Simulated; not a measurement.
Starting geometry of a relaxation: AsH4, start shape: trigonal monopyramidal.

```xyz
5

As     0.0000     0.0000    -0.2972
H      0.0000     0.0000     1.1888
H      1.4860     0.0000    -0.2972
H     -0.7430     1.2869    -0.2972
H     -0.7430    -1.2869    -0.2972
```
Charge 0, spin multiplicity 2.

Level of theory: frozen-core CCSD(T)/def2-TZVP, unrestricted.

After 5 energy evaluations the energy has fallen by 7.72 kcal/mol and the intended bonds are there, in a shape that is trigonal monopyramidal. The end point (C3v): saddle of order 2, 817i, 817i cm⁻¹. The lowest imaginary mode moves mainly H3, H4, H5. The symmetry of the start probably held the run here.
Pushed off the saddle, the structure relaxes by a further 12.7 kcal/mol and now the bonds are those of the previous point, in a shape that is four-coordinate with largest angles of 173° and 97° (now against before: As–H 1.51/1.65 against 1.52/1.61 Å; sorted bond angles differing by up to 53°). The end point (C2v): minimum.

Final geometry:
Bonds (Å): As1–H2 1.509, As1–H3 1.650, As1–H4 1.509, As1–H5 1.650; angles (°): H2–As1–H3 92.2, H2–As1–H4 96.8, H2–As1–H5 92.2, H3–As1–H4 92.2, H3–As1–H5 173.3, H4–As1–H5 92.2.

At the end point <S²> of the reference = 0.80. Bonds are judged by distance (1.2 times the sum of covalent radii, 1.32 for bridging hydrogen, 1.5 where pieces are held stiffly; atoms across a flat four-ring of two O, N, S or halogen bridges, and doubly bridged s-block atoms, are not joined).
